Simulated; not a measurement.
Question: These are the eigenvalues of the occupied orbitals of an atom or ion with whole-number occupations (hartree). Method: Dirac Kohn-Sham, LDA (Slater exchange, Perdew-Wang correlation), spin-unpolarised, spherical densities, point nucleus; computed with a radial shooting solver on a logarithmic mesh with Libxc functionals.

| orbital | eigenvalue |
|---|---|
| 1s1/2 | -6909.945 |
| 2s1/2 | -1398.034 |
| 2p1/2 | -1353.617 |
| 2p3/2 | -973.4586 |
| 3s1/2 | -373.1516 |
| 3p1/2 | -353.5189 |
| 3p3/2 | -261.7576 |
| 3d3/2 | -234.1278 |
| 3d5/2 | -218.3593 |
| 4s1/2 | -105.8580 |
| 4p1/2 | -96.67718 |
| 4p3/2 | -70.63380 |
| 4d3/2 | -57.25348 |
| 4d5/2 | -53.03466 |
| 4f5/2 | -35.44753 |
| 4f7/2 | -34.21128 |
| 5s1/2 | -27.18133 |
| 5p1/2 | -23.18146 |
| 5p3/2 | -15.75477 |
| 5d3/2 | -10.19428 |
| 5d5/2 | -9.14581 |
| 6s1/2 | -4.87845 |
| 6p1/2 | -3.48402 |
| 5f5/2 | -2.63039 |
| 5f7/2 | -2.41602 |
| 6p3/2 | -1.99019 |
| 6d3/2 | -0.49566 |
| 6d5/2 | -0.38537 |
| 7p1/2 | -0.20070 |
| 7p3/2 | -0.09381 |

Which element is it, and in what charge state? The configuration may be excited. Open shells, if any, are shared by 2j + 1.

Answer: Z = 111, roentgenium, charge 0: Rg in [Rn] 5f14 6d9 7p2. The list shows which subshells hold electrons but not how many an open one holds; the 1s level, -6909.9 hartree, gives Z - s = 117.6 by -(Z - s)^2/2, which with screening and relativity narrows Z to a few neighbours, and the depths of the outer levels then fix element, charge and occupations together.

Run time: the run behind this took 0.26 s on one thread (processor not recorded).
